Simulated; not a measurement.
**Worked example: the step energy**

An elementary step of C₂H₁₃NO₄SiTi, singlet (C₂H₁₃NO₄SiTi ([CH3][N]([CH3])[SiH2][OH][TiH]([OH])([OH])[OH]) → TiSiH₆O₄ ([OH][Ti]([OH])([OH])[O][SiH3]) + C₂H₇N (CNC); Si–N, H–O, Ti–H broken or loosened, Si–H, N–H, O–Ti formed or tightened). “Start” and “end” are the PBE0-D4/def2-TZVP structures reached by relaxing down either side of its saddle point, with the molecules still in contact.

Basis: def2-TZVPP and def2-QZVPP; cores frozen in the correlated methods.

Energies in eV:

| quantity | end | start |
| --- | --- | --- |
| Hartree–Fock, triple zeta (X = 3) | -42857.69812 | -42856.68910 |
| Hartree–Fock, quadruple zeta (X = 4) | -42858.93038 | -42857.92610 |
| MP2 correlation, X = 3 | -57.49252 | -57.57015 |
| MP2 correlation, X = 4 | -61.87516 | -61.98284 |
| CCSD(T) correlation, X = 3 | -61.41037 | -61.51311 |

Work out the step energy at the basis limit: extrapolate Hartree–Fock as E(X) = E∞ + A exp(−7.88 √X) and the MP2 correlation as E(X) = E∞ + B X^−2.97 (the exponents that Neese and Valeev fitted for def2-TZVPP and QZVPP), then add CCSD(T) − MP2 in triple zeta.

Each step is linear, so take the differences first (end − start): Hartree–Fock -1.00902 (X = 3) and -1.00428 (X = 4); MP2 correlation 0.07763 and 0.10768; CCSD(T) correlation 0.10274.
Two points give E∞ = E(4) + w [E(4) − E(3)], with w = 1/(exp(7.88 (2 − √3)) − 1) = 0.1377 for Hartree–Fock and w = 1/((4/3)^2.97 − 1) = 0.7407 for the correlation.
Hartree–Fock: -1.00428 + 0.1377 × 0.00474 = -1.0036 eV.
MP2 correlation: 0.10768 + 0.7407 × 0.03005 = 0.1299 eV.
CCSD(T) − MP2: 0.10274 − 0.07763 = 0.0251 eV.
Sum: -1.0036 + 0.1299 + 0.0251 = -0.8486 eV, or -19.57 kcal/mol. Plain CCSD(T) in triple zeta gives -0.9063 eV, so the larger basis shifts the result by 0.0577 eV.

T1 diagnostic: at most 0.021.

Labels in which every atom is bracketed show which atoms are joined, not bond orders.

For scale, one of the runs: CCSD(T)/def2-TZVPP, 505 basis functions, launched by `dft run in.yaml --threads 4 --pin off --events-out ev --progress --plain --max-ram 66560MiB --backend cuda --devices 0, --max-vram 37GiB`. The run took 4.5 min on 4 CPU threads of an AMD EPYC 7R13 and a share of one NVIDIA H100 (shared host), with 2.6 GiB of host memory at its peak.
